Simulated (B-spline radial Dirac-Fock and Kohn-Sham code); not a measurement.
**Am⁶⁺: L3-M45M45 lines in intermediate coupling**

System: the Am⁶⁺ ion in the configuration [Rn] 5f3.

Input of the calculation (task.json; shells as n, l, electrons):

```json
{"items": [{
  "Z": 95,
  "q": 6,
  "cfg": [[1, 0, 2], [2, 0, 2], [2, 1, 6], [3, 0, 2], [3, 1, 6], [3, 2, 10], [4, 0, 2], [4, 1, 6], [4, 2, 10], [4, 3, 14], [5, 0, 2], [5, 1, 6], [5, 2, 10], [5, 3, 3], [6, 0, 2], [6, 1, 6]],
  "A": 243,
  "rrms": 5.9048,
  "do": ["binding", "quiet", "double"]
}]}
```

Launch: `python xray_run.py task.json out`

Model: multi-electron Dirac-Fock with separately optimised hole states, Breit and Lamb-shift corrections added in first order. Program: a radial B-spline solver. The two-hole levels come from diagonalising the Coulomb interaction among the jj configurations; intensities are independent-particle Coulomb rates. Kinetic energies are from the vacuum level. No correlation. Open outer shells are spectators and are not coupled to the holes.

```
kinetic energy (eV)  J  leading jj holes (weight)  leading LS term (weight)
            10075.9  0                M4M4 (1.00)                ³P0 (0.55)
            10107.5  2                M4M4 (1.00)                ³F2 (0.64)
            10300.8  4                M4M5 (1.00)                ¹G4 (0.83)
            10301.9  1                M4M5 (1.00)                ³P1 (1.00)
            10307.9  2                M4M5 (1.00)                ³P2 (0.51)
            10320.8  3                M4M5 (1.00)                ³F3 (1.00)
            10484.7  0                M5M5 (1.00)                ¹S0 (0.55)
            10511.8  2                M5M5 (1.00)                ¹D2 (0.49)
            10523.0  4                M5M5 (1.00)                ³F4 (0.83)
```

The intensity is shared as follows: 10300.8 eV 47.2 %, 10523.0 eV 25.7 %, 10320.8 eV 8.0 %, 10511.8 eV 7.8 %, 10307.9 eV 6.1 %, 10107.5 eV 2.7 %, 10484.7 eV 1.5 %, 10075.9 eV 0.5 %, 10301.9 eV 0.5 %.

The strongest line, by its leading LS label ¹G4, lies at 10300.8 eV. The mean weight of the leading component is 1.00 in jj and 0.71 in LS coupling, so jj labels describe these levels better.
